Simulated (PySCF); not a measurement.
A survey of ³³S NMR shifts

- NMR shieldings at PBE0/pcSseg-1/GIAO
- coordinates at the GFN2-xTB level
- run in PySCF 2.14
- in vacuum, rapidly exchanging positions averaged, one computed conformer, relativity neglected

Shieldings were converted by a linear fit to measured shifts: ³³S: δ = 158.28 − 0.937σ (rms 33.3 ppm, 20 shifts vs sulfate, solution or neat liquid). A few per cent of atoms miss by over 2 rms, more outside the fitted compound classes.

Task: Match the shifts 26, -31, -246, -376, -451 ppm to `C=C/C=C\S(=O)(=O)C(F)(F)F`, `CN1C=CN(C)[PH]1=S`, `Fc1ccc(S)c(OC(F)(F)F)c1`, `C[C@H](CC(F)(F)F)S(=O)(=O)Cl`, `CSc1ccpc(Cl)n1`.

Result: 26: C[C@H](CC(F)(F)F)S(=O)(=O)Cl (sulfonyl sulfur); -31: C=C/C=C\S(=O)(=O)C(F)(F)F (sulfone sulfur); -246: CSc1ccpc(Cl)n1 (sulfide sulfur); -376: Fc1ccc(S)c(OC(F)(F)F)c1 (thiol sulfur); -451: CN1C=CN(C)[PH]1=S (sulfur bonded to P).

Cost: 5 timed runs behind this (PBE0/pcSseg-1 NMR shielding; inputs of 14 to 17 atoms) took 38 s to 3.7 min of wall time each (median 57 s), on one thread of Arm Neoverse V2 (where recorded). Some hosts were shared with other jobs.
